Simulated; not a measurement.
Reactions of C₂Cl₂N₂Si (`N#C[Si](Cl)(Cl)C#N`).

Program: an electronic-structure code. Geometries: PBE0-D4/def2-TZVP. ΔE: electronic, gas phase. CBS: MP2 limit from def2 TZ/QZ plus the TZ coupled-cluster correction, frozen cores. Elements past krypton have def2 core potentials. For Ge, Sn outer-core shells are correlated without core-valence functions, which leaves a few kJ/mol of doubt a bond. Scalar relativity is left out up to krypton. One conformer a species, not always the lowest.

Q: Order these by ΔE at CCSD(T)/CBS, lowest first. (Best estimate.)
A. `N#C[Si](Cl)(Cl)C#N` + `N#[C][SnH2][Cl]` → `N#C[Si](Cl)(Cl)Cl` + `N#[C][SnH2][C]#N`
B. `N#C[Si](Cl)(Cl)C#N` + `[CH3][GeH2][SH]` → `C[Si](Cl)(Cl)C#N` + `N#[C][GeH2][SH]`
C. `N#C[Si](Cl)(Cl)C#N` + `[CH3][Ge]([CH3])([CH3])[Cl]` → `N#C[Si](Cl)(Cl)Cl` + `[CH3][Ge]([CH3])([CH3])[C]#N`
D. `N#C[Si](Cl)(Cl)C#N` + `CC(C)C#N` → `N#C[Si](Cl)(C#N)C#N` + `CC(C)Cl`
E. `N#C[Si](Cl)(Cl)C#N` + `FCC(F)(F)F` → `N#C[Si](F)(Cl)Cl` + `N#CCC(F)(F)F`
F. `N#C[Si](Cl)(Cl)C#N` + `CC(O)F` → `N#C[Si](F)(Cl)Cl` + `CC(O)C#N`

A: E (-2.01 eV), F (-1.44 eV), B (-0.32 eV), C (-0.22 eV), A (-0.05 eV), D (+1.23 eV).

Largest T1 diagnostic: 0.015, for `N#[C][SnH2][C]#N`.

Wall times of runs on species here: PBE0-D4/def2-TZVP vibrational analysis (17 runs), 61 s to 6 min each. They ran on 2 to 4 threads of various AMD EPYC, Arm Neoverse and Intel Xeon processors (where recorded), plus one NVIDIA H100 GPU for 5 of the runs. Some shared hosts and GPUs; development build.
